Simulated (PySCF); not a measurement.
**EPR parameters of C6H9O**

Species: C6H9O (doublet state).
Cartesian coordinates in Å at the GFN2-xTB level; atoms count from 1:
```
atom  x, y, z in Å
C1     2.5388   -0.2877    0.6201
O2     1.5599    0.6962    0.3917
C3     0.3140    0.2556    0.0812
C4    -0.1769   -1.0265   -0.0577
C5    -1.5150   -0.9968   -0.3826
C6    -2.0045    0.4133   -0.4821
C7    -0.7653    1.2692   -0.1644
H8     3.4588    0.2461    0.8533
H9     2.2660   -0.9315    1.4630
H10    2.6920   -0.9095   -0.2683
H11    0.3940   -1.9297    0.0674
H12   -2.1454   -1.8486   -0.5486
H13   -2.8188    0.6012    0.2241
H14   -2.3983    0.6258   -1.4806
H15   -0.4955    1.9319   -0.9901
H16   -0.9115    1.9001    0.7156
```

The hyperfine couplings belong to this conformer and change with its torsions.

As a line formula: `COC1=C[CH]CC1` [radical].

The calculation used UKS B3LYP, pcH-1 on C H O, non-relativistic, mean-field spin-orbit, GIAO (PySCF 2.14.0). Geometry: GFN2-xTB, one conformer, isolated molecule. A GFN2-xTB geometry isn't a minimum of the functional, and hyperfine couplings can be far from their values at a DFT geometry. Stability of the SCF solution: not tested.

| Quantity | Value |
| --- | --- |
| g1, g2, g3 | 2.00212, 2.00325, 2.00345 |
| g_iso | 2.00294 |
| Form of g | close to axial: the two nearest values differ by 15 % of g3 − g1 |
| ⟨S²⟩ | 0.7701 (exact 0.7500) |
| α and β electrons | 27, 26 |
| HOMO–LUMO gap, α and β orbitals | 5.11, 6.10 eV |
| Total energy | -309.23561 Eh |
| Basis functions | 265 |

Hyperfine couplings atom by atom, in MHz; T1 to T3 are the principal values of the dipolar part:

| atom | isotope | a_iso | T1 | T2 | T3 | Mulliken spin population |
| --- | --- | --- | --- | --- | --- | --- |
| C1 | 13C | -2.6 | -0.8 | -0.6 | 1.4 | -0.01 |
| O2 | 17O | -12.2 | -35.6 | 16.8 | 18.8 | 0.06 |
| C3 | 13C | 49.3 | -44.8 | -44.3 | 89.1 | 0.49 |
| C4 | 13C | -44.1 | -23.3 | 10.3 | 13.0 | -0.21 |
| C5 | 13C | 57.1 | -54.3 | -52.7 | 107.0 | 0.68 |
| C6 | 13C | -20.6 | -0.8 | 0.3 | 0.5 | -0.05 |
| C7 | 13C | -17.2 | -0.4 | -0.3 | 0.7 | -0.04 |
| H8 | 1H | -1.2 | -2.0 | -1.6 | 3.6 | 0.00 |
| H9 | 1H | 6.6 | -2.3 | -1.9 | 4.2 | 0.01 |
| H10 | 1H | 6.6 | -2.3 | -1.9 | 4.2 | 0.01 |
| H11 | 1H | 9.0 | -4.6 | 0.0 | 4.5 | 0.01 |
| H12 | 1H | -44.9 | -26.8 | 0.5 | 26.3 | -0.03 |
| H13 | 1H | 66.3 | -3.8 | -2.1 | 5.9 | 0.02 |
| H14 | 1H | 66.8 | -3.8 | -2.1 | 5.9 | 0.02 |
| H15 | 1H | 55.0 | -3.3 | -1.6 | 4.9 | 0.02 |
| H16 | 1H | 55.4 | -3.3 | -1.6 | 4.9 | 0.02 |

Largest spin populations (Mulliken): C5 (+0.68), C3 (+0.49), C4 (-0.21) and O2 (+0.06). The positive populations add up to 1.35 and the negative ones to -0.35, together 2S = 1. The angles at C5 add up to 360.0°, so it is planar; its axial dipolar tensor and the negative coupling of its proton fit spin in a p orbital normal to that plane.

Axes: g2 points within 5° of the O2–C3 bond and g3 points within 5° of the C5–C6 bond.

Under fast tumbling the dipolar parts average out, and these isotropic splittings remain: 2 × 1H (H13/H14, I = 1/2, 3 lines) with 2.37 mT, 2 × 1H (H15/H16, I = 1/2, 3 lines) with 1.97 mT, 1 × 1H (H12, I = 1/2, 2 lines) with 1.60 mT, 1 × 1H (H11, I = 1/2, 2 lines) with 0.32 mT and 3 × 1H (H8/H9/H10, I = 1/2, 4 lines) with 0.14 mT.

Nuclei that the bonding pattern makes equivalent are averaged, as if the motion that swaps them (rotation, inversion, ring flip) were fast. The three 1H nuclei of mean +4.0 MHz run from -1.2 to 6.6 MHz in the frozen geometry.

The 17O coupling of O2 (-12.2 MHz) shows only in satellite lines or after enrichment, since that isotope makes up about 0.038 % of natural oxygen.

The 13C coupling of C5 (57.1 MHz) shows only in satellite lines or after enrichment, since that isotope makes up about 1.07 % of natural carbon.

Examples of negative spin density at the nucleus (bohr⁻³): C4 (-0.0392), C6 (-0.0183) and C7 (-0.0153).

Time: 49 s wall (with the writing of density and orbital grids); peak memory 0.97 GiB. Hardware: Arm Neoverse V2, one thread (shared host).
